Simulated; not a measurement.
Program: an electronic-structure code.

Input file:

```yaml
crystal:
  lattice:
    - [0.0, 5.43, 5.43]
    - [5.43, 0.0, 5.43]
    - [5.43, 5.43, 0.0]
  atoms:
    - { symbol: Si, position: [-0.08594327, 0.03104076, 0.07788497] }
    - { symbol: Si, position: [0.10319443, 0.05698117, 0.22812169] }
    - { symbol: Si, position: [-0.01057534, -0.0849997, 0.59480789] }
    - { symbol: Si, position: [0.09734184, 0.05515942, 0.71880266] }
    - { symbol: Si, position: [0.05880874, 0.43312786, 0.01103836] }
    - { symbol: Si, position: [-0.04503595, 0.65107034, 0.20451813] }
    - { symbol: Si, position: [-0.02479376, 0.43138431, 0.56906416] }
    - { symbol: Si, position: [0.14096336, 0.55703232, 0.6487549] }
    - { symbol: Si, position: [0.47555393, -0.09821798, 0.12581685] }
    - { symbol: Si, position: [0.55147661, 0.0741208, 0.22360525] }
    - { symbol: Si, position: [0.48174753, -0.06780394, 0.58807036] }
    - { symbol: Si, position: [0.61155048, 0.01383717, 0.74465202] }
    - { symbol: Si, position: [0.68332515, 0.42772383, 0.01965974] }
    - { symbol: Si, position: [0.69614026, 0.54636693, 0.24123902] }
    - { symbol: Si, position: [0.52032757, 0.38580065, 0.58810456] }
    - { symbol: Si, position: [0.60138567, 0.54778629, 0.71205958] }
    - { symbol: Au, position: [0.32076791, 0.44806185, 0.11497595], spin: 1.0 }
magnetization:
  spin_polarized: true
basis:
  ecutwfc: 420.0
kpoints:
  mp_grid: { grid: [2, 2, 2] }
hamiltonian:
  xc: lda
  pseudopotentials: { kind: paw, paw: { folder: soft_1 } }
scf:
  occupations: { method: fermi_dirac, width: 0.02 }
  lower_state_search: "off"
  max_iter: 83
md:
  timestep: 2
  n_steps: 25
  ensemble: nvt_langevin
  initial_velocities: maxwell_boltzmann
  seed: 921295
```

Launched with:

```bash
$ dft run input.yaml --threads 2 --pin off --max-ram 5120MiB --backend cpu --events-out ev --progress --plain --runs-dir out
```

Question: What happens when this is run?

Answer: The input was rejected before any iteration.

```
Error: invalid value for `md.temperature`: is required — the nvt_* ensembles, npt_langevin and the maxwell_boltzmann velocity draw need a target temperature in K
```

The LDA dynamics run behind this (17 atoms in its input) lasted 0.03 s of wall time on 2 threads of Intel Xeon Platinum 8259CL (Skylake/Cascade Lake). The host was shared with other jobs. The program was a development build.
